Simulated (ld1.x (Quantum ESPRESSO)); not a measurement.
**Building the ultrasoft potential for phosphorus (P) (PBE, non-relativistic).**

Input for ld1.x (Quantum ESPRESSO) 7.5:

```
&input
   title='P', zed=15., rel=0, dft='PBE', iswitch=3,
   config='[Ne] 3s1 3p4 3d-2',
   nld=3, rlderiv=2.05, eminld=-3.0, emaxld=5.0, deld=0.02
 /
 &inputp
   pseudotype=3, tm=.true., lloc=-1, rcloc=1.55,
   nlcc=.false.,
   file_pseudopw='P.UPF', file_wfcaegen='ae.wfc', file_wfcncgen='nc.wfc', file_beta='beta', file_chi='chi', file_wfcusgen='us.wfc'
 /
5
3S  1  0   1.00   0.00  1.70  1.90  0.0
3S  1  0   0.00  -0.35  1.70  1.90  0.0
3P  2  1   4.00   0.00  1.10  1.35  0.0
3P  2  1   0.00   0.60  1.10  1.35  0.0
3D  3  2  -2.00   0.30  1.10  1.50  0.0
 &test
   configts(1)='3s1 3p4'
 /
```

Command:

```bash
ld1.x < P.in > P.out
```

The program printed (shortened: banner, matrices, multipoles, cross overlaps and the repeated all-electron block are left out):

```
Program LD1 v.7.5

     !!!!!!!!!!!!!!!!!!! WARNING !!!!!!!!!!!!!!!!!!!!!!!
     Message from routine ld1_readin:
     US requires at least two energies per channel 3D
     !!!!!!!!!!!!!!!!!!!!!!!!!!!!!!!!!!!!!!!!!!!!!!!!!!!
     --------------------------- All-electron run ----------------------------

     P

     atomic number is 15.00
     dft =PBE   lsd =0 sic =0 latt =0  beta=0.20 tr2=1.0E-14
     Exchange-correlation= PBE
                           (   1   4   3   4   0   0   0)
     mesh =1147 r(mesh) = 101.18493 a.u. xmin = -7.00 dx = 0.01250
     1 Ry =  13.60569312 eV

     n l     nl                  e(Ry)          e(Ha)          e(eV)
     1 0     1S 1( 2.00)      -152.8300       -76.4150     -2079.3585
     2 0     2S 1( 2.00)       -12.8308        -6.4154      -174.5722
     2 1     2P 1( 6.00)        -9.2614        -4.6307      -126.0076
     3 0     3S 1( 1.00)        -1.0723        -0.5362       -14.5895
     3 1     3P 1( 4.00)        -0.4466        -0.2233        -6.0757

     final scf error:  1.6E-15 reached in  25 iterations

     Etot =    -681.474659 Ry,    -340.737329 Ha,   -9271.935075 eV

     Ekin =     680.529733 Ry,     340.264867 Ha,    9259.078713 eV
     Encl =   -1621.312389 Ry,    -810.656194 Ha,  -22059.078815 eV
     Eh   =     305.059743 Ry,     152.529871 Ha,    4150.549247 eV
     Exc  =     -45.751746 Ry,     -22.875873 Ha,    -622.484220 eV

     normalization and overlap integrals

     s(1S/1S) =  1.000000  <r> =   0.1040  <r2> =    0.0145  r(max) =   0.0684
     s(2S/2S) =  1.000000  <r> =   0.5215  <r2> =    0.3242  r(max) =   0.4187
     s(2P/2P) =  1.000000  <r> =   0.4856  <r2> =    0.2959  r(max) =   0.3559
     s(3S/3S) =  1.000000  <r> =   1.8831  <r2> =    4.1228  r(max) =   1.5753
     s(3P/3P) =  1.000000  <r> =   2.3192  <r2> =    6.4548  r(max) =   1.8075

     ------------------------ End of All-electron run ------------------------

     --------------------- Generating US pseudopotential ---------------------

      Generating local potential from pseudized AE potential:
      Matching radius rcloc =   1.5500

      Local pseudo, rcloc= 1.556 Estimated cut-off energy=     9.95 Ry

      Wfc   3S  rcut= 1.719  Using Troullier-Martins method
      Wfc-us  3S rcutus= 1.900  Estimated cut-off energy=    13.05 Ry

      Wfc   3S  rcut= 1.719  Using Troullier-Martins method
      Wfc-us  3S rcutus= 1.900  Estimated cut-off energy=    14.77 Ry

      Wfc   3P  rcut= 1.096  Using Troullier-Martins method
      Wfc-us  3P rcutus= 1.339  Estimated cut-off energy=    39.51 Ry

      Wfc   3P  rcut= 1.096  Using Troullier-Martins method
      Wfc-us  3P rcutus= 1.339  Estimated cut-off energy=    40.84 Ry

      Wfc   3D  rcut= 1.096  Using Troullier-Martins method
      Wfc-us  3D rcutus= 1.517  Estimated cut-off energy=    46.28 Ry

     ------------------- End of pseudopotential generation -------------------

     Computing logarithmic derivative in   2.06106
     Message from routine run_pseudo:
     Warning: convergence not achieved
     Computing logarithmic derivative in   2.06106
     Computing the partial wave expansion
     R is outside the sphere for l=    0 j= 0.00
     R is outside the sphere for l=    0 j= 0.00
     R is outside the sphere for l=    1 j= 0.00
     R is outside the sphere for l=    1 j= 0.00
     R is outside the sphere for l=    2 j= 0.00

     ---------------------- Testing the pseudopotential ----------------------

     P

     atomic number is 15.00   valence charge is  5.00
     dft =PBE   lsd =0 sic =0 latt =0  beta=0.20 tr2=1.0E-14
     mesh =1147 r(mesh) = 101.18493 xmin = -7.00 dx = 0.01250

     n l     nl             e AE (Ry)        e PS (Ry)    De AE-PS (Ry)
     1 0     3S   1( 1.00)       -1.07231       -1.07231        0.00000
     2 1     3P   1( 4.00)       -0.44656       -0.44656        0.00000

     eps = 2.4E-13  iter =201

     Etot =    -681.474659 Ry,    -340.737329 Ha,   -9271.935075 eV
     Etotps =   -12.178371 Ry,      -6.089186 Ha,    -165.695183 eV

     Ekin =       5.111576 Ry,       2.555788 Ha,      69.546533 eV
     Encl =     -26.592010 Ry,     -13.296005 Ha,    -361.802729 eV
     Ehrt =      10.163618 Ry,       5.081809 Ha,     138.283061 eV
     Ecxc =      -2.893663 Ry,      -1.446831 Ha,     -39.370291 eV
     Epseu=       2.032108 Ry,       1.016054 Ha,      27.648242 eV

     ---------------------- End of pseudopotential test ----------------------
```

Generation and configuration tests took about 1.7 s on one core of a shared server CPU.

Transferability test of the new file with ld1.x, input:

```
&input
   title='P', zed=15., rel=0, dft='PBE', iswitch=2,
   config='[Ne] 3s1 3p4 3d-2'
 /
 &test
   file_pseudo='P.UPF', nconf=8,
   configts(1)='3s1 3p4',
   configts(2)='3s2 3p3',
   configts(3)='3s2 3p2',
   configts(4)='3s2 3p1',
   configts(5)='3s2 3p2.5',
   configts(6)='3s1 3p0',
   configts(7)='3s0 3p5',
   configts(8)='3s1 3p3'
 /
```

```bash
ld1.x < P.test.in > P.test.out
```

Pseudopotential blocks of its output, shortened (energy terms left out; the distinct warnings before each block abridged to one line each):

```
     Warning: convergence not achieved
     ---------------------- Testing the pseudopotential ----------------------

     n l     nl             e AE (Ry)        e PS (Ry)    De AE-PS (Ry)
     1 0     3S   1( 1.00)       -1.07231       -1.07231       -0.00000
     2 1     3P   1( 4.00)       -0.44656       -0.44656       -0.00000

     eps = 1.6E-13  iter =201

     Etot =    -681.474659 Ry,    -340.737329 Ha,   -9271.935075 eV
     Etotps =   -12.178371 Ry,      -6.089186 Ha,    -165.695183 eV

     ---------------------- End of pseudopotential test ----------------------

          ---------------------- Testing the pseudopotential ----------------------

     n l     nl             e AE (Ry)        e PS (Ry)    De AE-PS (Ry)
     1 0     3S   1( 2.00)       -1.02128       -1.02416        0.00288
     2 1     3P   1( 3.00)       -0.40553       -0.40472       -0.00082

     eps = 8.6E-15  iter = 88

     Etot =    -682.095522 Ry,    -341.047761 Ha,   -9280.382358 eV
     Etotps =   -12.801090 Ry,      -6.400545 Ha,    -174.167696 eV
     dEtot_ae =      -0.620864 Ry
     dEtot_ps =      -0.622718 Ry,   Delta E=       0.001854 Ry

     ---------------------- End of pseudopotential test ----------------------

          ---------------------- Testing the pseudopotential ----------------------

     n l     nl             e AE (Ry)        e PS (Ry)    De AE-PS (Ry)
     1 0     3S   1( 2.00)       -1.70559       -1.70944        0.00385
     2 1     3P   1( 2.00)       -1.04566       -1.04401       -0.00165

     eps = 9.2E-15  iter = 96

     Etot =    -681.379515 Ry,    -340.689758 Ha,   -9270.640584 eV
     Etotps =   -12.086276 Ry,      -6.043138 Ha,    -164.442157 eV
     dEtot_ae =       0.095143 Ry
     dEtot_ps =       0.092096 Ry,   Delta E=       0.003048 Ry

     ---------------------- End of pseudopotential test ----------------------

          Warning: convergence not achieved
     ---------------------- Testing the pseudopotential ----------------------

     n l     nl             e AE (Ry)        e PS (Ry)    De AE-PS (Ry)
     1 0     3S   1( 2.00)       -2.48884       -2.49319        0.00436
     2 1     3P   1( 1.00)       -1.78494       -1.78223       -0.00271

     eps = 2.4E+01  iter =201

     Etot =    -679.971336 Ry,    -339.985668 Ha,   -9251.481330 eV
     Etotps =   -10.679856 Ry,      -5.339928 Ha,    -145.306840 eV
     dEtot_ae =       1.503323 Ry
     dEtot_ps =       1.498516 Ry,   Delta E=       0.004807 Ry

     ---------------------- End of pseudopotential test ----------------------

          ---------------------- Testing the pseudopotential ----------------------

     n l     nl             e AE (Ry)        e PS (Ry)    De AE-PS (Ry)
     1 0     3S   1( 2.00)       -1.34887       -1.35216        0.00329
     2 1     3P   1( 2.50)       -0.71122       -0.71006       -0.00116

     eps = 9.2E-15  iter =149

     Etot =    -681.817642 Ry,    -340.908821 Ha,   -9276.601609 eV
     Etotps =   -12.523704 Ry,      -6.261852 Ha,    -170.393677 eV
     dEtot_ae =      -0.342984 Ry
     dEtot_ps =      -0.345333 Ry,   Delta E=       0.002349 Ry

     ---------------------- End of pseudopotential test ----------------------
```

The test run then stopped with an error in chargeps: “negative rho”.
